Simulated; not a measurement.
`O[CH2][Zn][F]` + `O[SiH3]` → `[F][Zn][O][SiH3]` + CH₃OH at 600 K and 1 bar (ligand exchange at a Zn–C bond).

Gas-phase electronic energies from the program, PBE0-D4/def2-TZVP geometries. CBS: MP2 limit from def2 TZ/QZ plus the TZ coupled-cluster correction, frozen cores. This one scheme is used for every species. Scalar relativity is left out up to krypton. One conformer a species, not always the lowest.

```tsv
species	CCSD(T)/CBS energy (Eh)	H − E (kJ/mol)	S (J/(mol·K))
`O[CH2][Zn][F]`	-1993.21324	159.7	384.7
`O[SiH3]`	-366.69042	135.7	307.9
`[F][Zn][O][SiH3]`	-2244.31866	132.6	421.5
CH₃OH	-115.61712	163.6	277.3
```

H − E and S are ideal-gas, rigid-rotor, harmonic terms from PBE0-D4/def2-TZVP, for one conformer and one mirror image of each species. 1 Eh = 2625.50 kJ/mol, R = 8.31446 J/(mol·K).

Q: By hand: ΔE, ΔH, ΔS and ΔG.

A: ΔE = (-2244.31866) + (-115.61712) − (-1993.21324) − (-366.69042) = -0.03212 Eh = -84.3 kJ/mol. Δ(H − E) = 132.6 + 163.6 − 159.7 − 135.7 = 0.8, so ΔH = -83.5 kJ/mol. ΔS = 421.5 + 277.3 − 384.7 − 307.9 = 6.2 J/(mol·K). ΔG = -83.5 − 600 × (6.2)/1000 = -87.2 kJ/mol.

Q: By hand: the equilibrium constant, and the temperature at which ΔG would vanish if ΔH and ΔS stayed fixed.

A: log₁₀ K = −ΔG/(RT ln 10) = 7.6. ΔH and −TΔS have one sign here, so there is no such temperature.

The number of gas molecules stays the same, so ΔS is small and ΔH decides. A doubt of 5 kJ/mol in ΔE shifts log₁₀ K by 0.4 here. Other conformers and mirror images would add mixing entropy, several J/(mol·K) or more a flexible species. Modes under 60 cm⁻¹, often nearly free rotors, make the harmonic entropy too high. These are equilibria of isolated gas molecules and say nothing of rates. Largest T1 diagnostic: 0.017 (customary marks: 0.02 for closed shells, 0.045 for open ones).

ΔS is within the doubt of such terms, so its sign, and with it that verdict, could turn.

Wall times of runs on species here (6 to 7 atoms): PBE0-D4/def2-TZVP relaxation (4 runs), 6 to 35 s each; PBE0-D4/def2-TZVP vibrational analysis (4 runs), 22 to 75 s each. They ran on 2 to 4 threads of Arm Neoverse V2 (where recorded). Some hosts were shared, and the program was a development build.
